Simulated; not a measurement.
PBE against PBE0 for H2O3Si3, multiplicity 1. Each level is taken at its own relaxed geometries (where no basis is named, def2-TZVP; DFT functionals carry a dispersion term only where D3 is named).

The structure compared is the lowest at PBE0 among those that both levels reach and that pass the checks made (modes over 15 cm⁻¹, clear bonding, no singlet with degenerate open orbitals and, where defined, T1 under 0.022 for singlets or 0.03 for open shells and <S²> within 0.1 of the pure value). Its geometry at PBE0:

```xyz
8

Si    -1.0295    -0.0408     0.0881
O     -0.0146    -0.9818    -0.8605
O     -2.0361     0.7373    -0.9376
Si     0.5287     0.4704     1.9304
O      1.5041    -0.8996     1.4143
Si     1.3159    -0.2982    -0.1091
H     -2.7625     1.2241    -0.5402
H      2.4939    -0.2116    -0.9854
```
Charge 0, spin multiplicity 1.

| quantity | PBE | PBE0 | PBE − PBE0 |
|---|---|---|---|
| O=[si]1[si](O)[si]1O (C2) above formed Si–Si, O–Si (bonds: 1 H–O, 1 H–Si, 5 O–Si, 3 Si–Si) (C1) (kcal/mol) | 31.3 | 34.6 | -3.3 |
| mean O–H bond (Å) | 0.972 | 0.961 | +0.012 |
| shortest O–Si bond (Å) | 1.659 | 1.634 | +0.025 |
| longest O–Si bond (Å) | 1.782 | 1.759 | +0.023 |
| mean Si–H bond (Å) | 1.482 | 1.471 | +0.011 |
| shortest Si–Si bond (Å) | 2.331 | 2.317 | +0.014 |
| longest Si–Si bond (Å) | 2.503 | 2.466 | +0.036 |
| highest mode (cm⁻¹) | 3733 | 3898 | -165 |
| harmonic zero-point energy (kcal/mol) | 20.09 | 21.07 | -0.98 |

Energy differences are electronic, without zero-point terms. The ab initio and DFT runs are restricted. Only some starts were tried; other isomers or loose complexes may lie lower. Modes are matched by rank, not by symmetry. 

PBE0 is itself an approximate functional, so these are differences between two approximations. Differences are taken before rounding.
Bonds are judged by distance (1.2 times the sum of covalent radii, 1.32 for bridging hydrogen, 1.5 where pieces are held stiffly; atoms across a flat four-ring of two O, N, S or halogen bridges, and doubly bridged s-block atoms, are not joined).
